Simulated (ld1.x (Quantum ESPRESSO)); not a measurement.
## dysprosium: ultrasoft pseudisation with PBE, fully relativistic reference atom.

ld1.x (Quantum ESPRESSO) 7.5 input, shortened:

```
&input
   title='Dy', zed=66., rel=2, dft='PBE', iswitch=3,
   config='[Xe] 4f10 5d0 6s0 6p0', rel_dist='average'
 /
 &inputp
   pseudotype=3, tm=.true., lloc=-1, rcloc=1.50,
   nlcc=.true.,
   which_augfun='PSQ', rmatch_augfun=0.95
 /
8
5S  1  0   2.00   0.00  1.65  1.80  0.0
6S  2  0   0.00   0.00  1.65  1.80  0.0
5P  2  1   6.00   0.00  2.10  2.40  0.0
6P  3  1   0.00   0.00  2.10  2.40  0.0
5D  3  2   0.00   0.00  1.75  2.30  0.0
5D  3  2   0.00  -0.55  1.75  2.30  0.0
4F  4  3  10.00   0.00  0.90  1.20  0.0
4F  4  3   0.00  -0.65  0.90  1.20  0.0
 &test
   configts(1)='4f10 5s2 5p6 5d0 6s0 6p0'
 /
```

Open shells are filled in proportion to 2j + 1 (rel_dist='average').

All-electron outer shells of the reference configuration (PBE, scalar-relativistic, ld1.x):

| shell | level (eV) | outermost node (bohr) | outermost maximum (bohr) |
| --- | --- | --- | --- |
| 4p | -305.53 | 0.28 | 0.51 |
| 4d | -166.96 | 0.26 | 0.53 |
| 5s | -63.03 | 0.63 | 1.16 |
| 5p | -39.39 | 0.67 | 1.33 |
| 4f | -17.08 | – | 0.54 |
| 6s | -14.52 | 1.55 | 3.04 |
| 5d | -13.56 | 0.76 | 1.94 |
| 6p | -10.14 | 1.86 | 3.75 |

Results:

```
Configuration tests                       : test run stopped at test 6 of 7 (negative rho)
Lowest eigenvalue of the overlap operator : -0.22 (p1/2 channel); it is negative, so in a basis up to 400 Ry S is not positive definite and the file is unfit for use
Density cutoff estimated by the generator : 1007 Ry
```

The ghost test of this file was not conclusive. Its overlap operator is not positive definite in a basis up to 400 Ry (lowest eigenvalue p1/2 -0.22, p3/2 -0.14), so the file is unfit for use: the generalised eigenproblem breaks down once the basis is large enough, and its test numbers describe a broken file.

Generation and tests took about 6.2 s on one core of a shared server CPU.
